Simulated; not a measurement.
Consider the cleavage of the Ge–Al bond: `[CH3][GeH2][AlH][Cl]` + CH₃SH → `C[S][GeH2][CH3]` + `[AlH2][Cl]`.

Computed with an electronic-structure code on PBE0-D4/def2-TZVP structures; ΔE is electronic, products minus reactants. CCSD(T)/CBS adds triple-zeta CCSD(T) − MP2 to the extrapolated MP2 energy (def2 sets, frozen cores). This one scheme is used for every species. For Ge outer-core shells are correlated without core-valence functions, which leaves a few kJ/mol of doubt a bond. Scalar relativity is left out up to krypton. One conformer a species, not always the lowest.

`[CH3][GeH2][AlH][Cl]`:

```xyz
10

C    -0.600   -0.882   -1.243
Ge   -0.758    0.134    0.427
Al    1.409    1.030    1.206
Cl    3.113    0.454    0.106
H    -1.574   -1.275   -1.538
H    -0.222   -0.241   -2.039
H     0.092   -1.714   -1.112
H    -1.364   -0.777    1.520
H    -1.770    1.286    0.232
H     1.674    1.985    2.439
```

CH₃SH:

```xyz
6

C    -0.180    0.020   -0.457
S     0.950    0.463    0.881
H    -0.108   -1.037   -0.707
H     0.132    0.604   -1.323
H    -1.209    0.282   -0.214
H     0.415   -0.333    1.820
```

`C[S][GeH2][CH3]`:

Z-matrix (Å, degrees):
```
C
S 1 1.814
H 1 1.090 2 106.8
H 1 1.091 2 111.2 3 118.4
H 1 1.090 2 111.7 3 -118.5
Ge 2 2.219 1 99.5 3 -177.0
C 6 1.952 2 111.2 1 -65.5
H 6 1.537 2 105.3 1 173.7
H 6 1.544 2 108.5 1 55.7
H 7 1.092 6 110.0 2 -179.0
H 7 1.091 6 110.5 2 61.2
H 7 1.090 6 109.8 2 -58.9
```

`[AlH2][Cl]`:

Z-matrix (Å, degrees):
```
Al
Cl 1 2.097
H 1 1.575 2 117.5
H 1 1.575 2 117.5 3 -180.0
```

| level | ΔE (eV) |
| --- | --- |
| SCS-MP2/def2-QZVPP | -0.30 |
| MP2/CBS(def2) | -0.30 |

Question: What does CCSD(T)/CBS give? (Best estimate.)

Answer: Computed: -0.22 eV. The listed levels differ from it by -0.08, -0.08 eV.

Largest T1 diagnostic among the species: 0.011.

From PBE to PBE0 (25 % exact exchange), in def2-TZVPP and without D4, ΔE moves by −0.03 eV. The D4 term adds −0.05 eV with B3LYP and −0.02 eV with PBE0; it sums over pairs of atoms, weighted by their polarisabilities, and B3LYP, whose exchange is more repulsive, gets the larger term.

B3LYP here is the variant with VWN-RPA as its local correlation; programs differ in this.

CCSD(T)/CBS has its own doubt, a few kJ/mol and more with outer-core shells, so smaller differences from it don't rank the levels.

Wall-clock times of runs on species here (4 to 12 atoms): PBE0-D4/def2-TZVPP single point (4 runs), 0.35 to 4.2 s each; PBE0-D4/def2-TZVP vibrational analysis (3 runs), 2.9 to 74 s each; PBE0-D4/def2-TZVP relaxation (4 runs), 1.8 to 30 s each; CCSD(T)/def2-QZVPP single point (2 runs), 4.3 to 14 s each; MP2/def2-QZVPP single point (2 runs), 12 to 27 s each; CCSD(T)/def2-TZVPP single point (4 runs), 0.85 to 99 s each. They ran on 4 threads of various AMD EPYC, Arm Neoverse and Intel Xeon processors. The hosts were shared, and the program was a development build.
